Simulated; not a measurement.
Reactions of `N[Si](F)(F)Cl`.

Gas-phase electronic energies from the program, PBE0-D4/def2-TZVP geometries. CCSD(T)/CBS is the MP2 limit (def2-TZVPP, def2-QZVPP) plus CCSD(T) − MP2 in def2-TZVPP, frozen cores. This one scheme is used for every species. DFT in def2-TZVPP. Elements past krypton have def2 core potentials. For Br, Ge, Te outer-core shells are correlated without core-valence functions, which leaves a few kJ/mol of doubt a bond. Scalar relativity is left out up to krypton. Each species was taken in one conformer, which may not be the lowest.

```csv
reaction,B2PLYP (kcal/mol),CCSD(T)/CBS(def2) (kcal/mol)
`N[Si](F)(F)Cl` + `BB(C)O` → `C[Si](F)(F)Cl` + `BB(N)O`,-11.8,-11.5
`N[Si](F)(F)Cl` + `N[SiH2]S[SiH](N)O` → `N[SiH2]S[Si](N)(F)F` + `N[SiH](O)Cl`,-0.5,-0.3
`N[Si](F)(F)Cl` + HBr → `N[Si](F)(Cl)Br` + H–F,15.7,13.2
`N[Si](F)(F)Cl` + `[NH2][GeH2][SiH](N)O` → `[NH2][GeH2][Si](N)(F)F` + `N[SiH](O)Cl`,-2.5,-2.2
`N[Si](F)(F)Cl` + `S[SiH2]Cl` → `F[Si](F)(Cl)S[SiH2]Cl` + NH₃,4.9,2.9
`N[Si](F)(F)Cl` + `B1C[Te]1` → `N[SiH](F)Cl` + `FB1C[Te]1`,8.2,10.0
`N[Si](F)(F)Cl` + `O[Si](Cl)(Br)Br` → `N[Si](F)(Cl)Br` + `O[Si](F)(Cl)Br`,0.5,0.6
`N[Si](F)(F)Cl` + CH₃OH → `CO[Si](N)(F)Cl` + H–F,8.6,7.0
`N[Si](F)(F)Cl` + `Cl[SiH2][NH][GeH2][Cl]` → `F[Si](F)(Cl)N[SiH2]Cl` + `[NH2][GeH2][Cl]`,0.7,0.8
`N[Si](F)(F)Cl` + HBr → `F[Si](F)(Cl)Br` + NH₃,-2.3,-3.3
```

Largest T1 diagnostic: 0.018, for `B1C[Te]1`.

Wall times of runs on species here: PBE0-D4/def2-TZVP vibrational analysis (19 runs), 1.2 s to 3.3 min each. They ran on 2 to 4 threads of various AMD EPYC, Arm Neoverse and Intel Xeon processors (where recorded), plus one NVIDIA H100 GPU for one of the runs. Some shared hosts and GPUs; development build.
